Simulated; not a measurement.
All-electron atom: No3+ in [Rn] 5f12 7f1 (not the ground configuration).

Calculated with a radial shooting solver on a logarithmic mesh with Libxc functionals: Dirac Kohn-Sham, PBE, spin-unpolarised, spherical densities, finite nucleus; open shells are shared between the two j in proportion to 2j + 1; Fermi nuclear charge, rms radius 5.9 fm (estimated from 0.836 A^(1/3) + 0.57 fm).

Energy parts (eV):
| part | energy |
|---|---|
| total | -1000199.06 |
| kinetic | 1306369.36 |
| electron-nucleus | -2654018.89 |
| Hartree | 363276.47 |
| exchange-correlation | -15825.99 |

Orbitals (lengths in bohr, moments of r in powers of bohr):
| orbital | occ. | eigenvalue (eV) | <r> |
|---|---|---|---|
| 1s1/2 | 2 | -149513.0 | 0.01162 |
| 2s1/2 | 2 | -29121.19 | 0.04784 |
| 2p1/2 | 2 | -28235.11 | 0.03804 |
| 2p3/2 | 4 | -21749.21 | 0.04974 |
| 3s1/2 | 2 | -7614.670 | 0.1253 |
| 3p1/2 | 2 | -7197.163 | 0.1169 |
| 3p3/2 | 4 | -5662.980 | 0.1377 |
| 3d3/2 | 4 | -5006.892 | 0.1180 |
| 3d5/2 | 6 | -4716.872 | 0.1240 |
| 4s1/2 | 2 | -2081.484 | 0.2700 |
| 4p1/2 | 2 | -1884.895 | 0.2666 |
| 4p3/2 | 4 | -1464.700 | 0.3060 |
| 4d3/2 | 4 | -1155.145 | 0.2991 |
| 4d5/2 | 6 | -1081.441 | 0.3103 |
| 4f5/2 | 6 | -673.5734 | 0.2920 |
| 4f7/2 | 8 | -652.8540 | 0.2973 |
| 5s1/2 | 2 | -515.3499 | 0.5461 |
| 5p1/2 | 2 | -432.8265 | 0.5608 |
| 5p3/2 | 4 | -321.9726 | 0.6427 |
| 5d3/2 | 4 | -201.1593 | 0.6981 |
| 5d5/2 | 6 | -184.7989 | 0.7254 |
| 6s1/2 | 2 | -105.3800 | 1.182 |
| 6p1/2 | 2 | -79.6506 | 1.295 |
| 6p3/2 | 4 | -60.8195 | 1.530 |
| 5f5/2 | 5.14286 | -50.5578 | 0.9636 |
| 5f7/2 | 6.85714 | -47.9690 | 0.9902 |
| 7f5/2 | 0.428571 | -8.0065 | 7.573 |
| 7f7/2 | 0.571429 | -7.9586 | 7.604 |

The highest occupied level is 7f7/2 at -7.959 eV. Summed over all electrons, <r^2> = 108.8 bohr^2, which gives a Langevin (diamagnetic) susceptibility term of -86.1 x 10^-6 cm^3/mol. The electron density at the nucleus is 1.449e+07 e/bohr^3. The density falls to 0.001 e/bohr^3 at r = 3.34 bohr.

The calculation behind this took 0.25 s of wall time on one thread (processor not recorded).
